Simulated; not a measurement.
`O[SiH2][CH2][GaH2]` and `O[SiH]([GeH3])[CH2][GaH2]` differ in one atom or group.

PBE0-D4/def2-TZVP geometries, multiplicity 1. Each molecule was computed in one conformer, which needn't be the lowest.

Scalar relativity is left out up to krypton.

| property | `O[SiH2][CH2][GaH2]` |
| --- | --- |
| size of the dipole moment (B3LYP/def2-TZVPP) / D | 2.10 |
| LUMO energy (B3LYP/def2-TZVPP) / eV | -0.92 |
| zero-point energy (PBE0-D4/def2-TZVP) / kJ/mol | 188.2 |
| HOMO–LUMO gap (B3LYP/def2-TZVPP) / eV | 6.31 |
| HOMO energy (B3LYP/def2-TZVPP) / eV | -7.23 |
| HOMO energy (PBE/def2-TZVPP) / eV | -6.32 |

Task: What does the change do to each property? (Best estimate.)

Result: the program gave:
```tsv
property	`O[SiH]([GeH3])[CH2][GaH2]`	shift
size of the dipole moment (B3LYP/def2-TZVPP) / D	1.82	-0.28
LUMO energy (B3LYP/def2-TZVPP) / eV	-1.10	-0.18
zero-point energy (PBE0-D4/def2-TZVP) / kJ/mol	228.5	40.3
HOMO–LUMO gap (B3LYP/def2-TZVPP) / eV	6.07	-0.24
HOMO energy (B3LYP/def2-TZVPP) / eV	-7.17	0.06
HOMO energy (PBE/def2-TZVPP) / eV	-6.28	0.04
```

With PBE0 the HOMO rises by 0.07 eV and the LUMO falls by 0.21 eV, so the gap narrows by about 0.28 eV. PBE moves the HOMO by 0.04 eV and ωB97M-V by 0.14 eV. The zero-point energy changes by 40.3 kJ/mol with +9 modes. Dipoles are sizes alone; their direction can turn.

B3LYP here is the variant with VWN-RPA as its local correlation; programs differ in this.

Positive LUMOs are unbound, so they and the gaps depend on the basis.

Wall times of runs on species here (11 to 14 atoms): PBE0-D4/def2-TZVPP single point (2 runs), 4.2 to 5.5 s each on 2 threads, plus one NVIDIA H100 GPU for one of the runs; PBE0-D4/def2-TZVP vibrational analysis (2 runs), 63 s to 2.7 min each on one NVIDIA H100 GPU, with 2 threads. The processor was AMD EPYC 7R13. The hosts and some GPUs were shared, so the times are rough. The program was a development build.
